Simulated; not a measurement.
`CBC` + `FCS` → `CBC(F)S` + CH₄  (formal exchange of groups at a B–C bond)

Program: an electronic-structure code. Geometries: PBE0-D4/def2-TZVP. ΔE: electronic, gas phase. CCSD(T)/CBS adds triple-zeta CCSD(T) − MP2 to the extrapolated MP2 energy (def2 sets, frozen cores). This one scheme is used for every species. Functionals use def2-TZVPP. B3LYP here is the variant with VWN-RPA as its local correlation; programs differ in this. Each species was taken in one conformer, which may not be the lowest. Close contacts that the SMILES don't draw, and that count in the energies: S···B 2.17 Å in `CBC(F)S`.

Problem. Is it downhill or uphill in electronic energy at CCSD(T)/CBS, and by how much? (Estimate.)

Solution. The calculation gave: Downhill: ΔE = -14.9 kJ/mol.

Problem. What do these levels give: PBE-D4, r2SCAN-D4, B3LYP-D4, ωB97X-V, B2PLYP, PBE, PBE0, HF/def2-TZVPP, MP2/def2-TZVPP, CCSD/def2-TZVPP, CCSD(T)/def2-TZVPP, MP2/def2-QZVPP? (Estimate.)

Solution. The calculation gave: PBE-D4 -28.2, r2SCAN-D4 -23.1, B3LYP-D4 -14.0, ωB97X-V -10.5, B2PLYP -11.0, PBE -23.4, PBE0 -16.8, HF/def2-TZVPP 20.8, MP2/def2-TZVPP -21.4, CCSD/def2-TZVPP -8.9, CCSD(T)/def2-TZVPP -16.6, MP2/def2-QZVPP -20.0 kJ/mol.

Largest T1 diagnostic among the species: 0.012.

In def2-TZVPP, CCSD(T) changes the Hartree–Fock value by −37.4 kJ/mol (the triples alone add −7.7 kJ/mol) and MP2 changes it by −42.2 kJ/mol. The D4 term adds −7.9 kJ/mol with B3LYP and −4.2 kJ/mol with PBE0; it sums over pairs of atoms, weighted by their polarisabilities, and B3LYP, whose exchange is more repulsive, gets the larger term. From PBE to PBE0 (25 % exact exchange), in def2-TZVPP and without D4, ΔE moves by +6.5 kJ/mol.

Wall-clock times of runs on species here (5 to 11 atoms): PBE-D4/def2-TZVPP single point (4 runs), 0.3 to 2.5 s each on 2 to 4 threads; r2SCAN-D4/def2-TZVPP single point (4 runs), 0.6 to 4.2 s each on 2 to 4 threads; PBE0-D4/def2-TZVP relaxation (4 runs), 0.85 to 31 s each on 2 to 4 threads; PBE0-D4/def2-TZVP vibrational analysis (3 runs), 1.7 to 88 s each on 2 threads. They ran on Arm Neoverse V1 or Arm Neoverse V2 (where recorded). Some hosts were shared, and the program was a development build.
